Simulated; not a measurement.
Consider the substitution at a C–Si bond: `C[SiH2]C(F)S` + `[OH][GeH2][SH]` → `C[S][GeH2][OH]` + `FC([SiH3])S`.

Isolated molecules relaxed with PBE0-D4/def2-TZVP; ΔE leaves out vibrations. CCSD(T)/CBS is the MP2 limit (def2-TZVPP, def2-QZVPP) plus CCSD(T) − MP2 in def2-TZVPP, frozen cores. DFT in def2-TZVPP. For Ge outer-core shells are correlated without core-valence functions, which leaves a few kJ/mol of doubt a bond. Scalar relativity is left out up to krypton. Each species was taken in one conformer, which may not be the lowest.

| level | ΔE (kcal/mol) | difference from CCSD(T)/CBS |
| --- | --- | --- |
| PBE-D4 | 14.4 | -0.5 |
| r2SCAN-D4 | 15.6 | 0.7 |
| PBE0-D4 | 15.0 | 0.1 |
| ωB97X-V | 14.9 | 0.0 |
| ωB97M-V | 15.6 | 0.7 |
| B2PLYP | 14.8 | -0.1 |
| PBE | 14.3 | -0.6 |
| PBE0 | 14.9 | 0.0 |
| HF/def2-TZVPP | 14.6 | -0.3 |
| SCS-MP2/def2-TZVPP | 14.7 | -0.2 |
| CCSD/def2-TZVPP | 15.5 | 0.6 |
| CCSD(T)/def2-TZVPP | 15.3 | 0.4 |
| HF/def2-QZVPP | 14.6 | -0.3 |
| SCS-MP2/def2-QZVPP | 14.5 | -0.4 |
| HF/CBS(def2) | 14.6 | -0.3 |
| MP2/CBS(def2) | 15.0 | 0.1 |
| CCSD(T)/CBS | 14.9 | 0 |

Largest T1 diagnostic among the species: 0.012.

In def2-TZVPP, CCSD(T) changes the Hartree–Fock value by +0.7 kcal/mol (the triples alone add −0.2 kcal/mol) and MP2 changes it by +0.8 kcal/mol.

CCSD(T)/CBS has its own doubt, a few kJ/mol and more with outer-core shells, so smaller differences from it don't rank the levels.

Wall-clock times of runs on species here (7 to 12 atoms): PBE-D4/def2-TZVPP single point (4 runs), 1.7 to 3.9 s each; wB97X-V/def2-TZVPP single point (4 runs), 4.9 to 13 s each; MP2/def2-QZVPP single point (4 runs), 17 to 40 s each; PBE0-D4/def2-TZVP vibrational analysis (3 runs), 89 s to 3.7 min each. They ran on 2 to 4 threads of various Arm Neoverse and Intel Xeon processors (where recorded). Some hosts were shared, so the times are rough. The program was a development build.
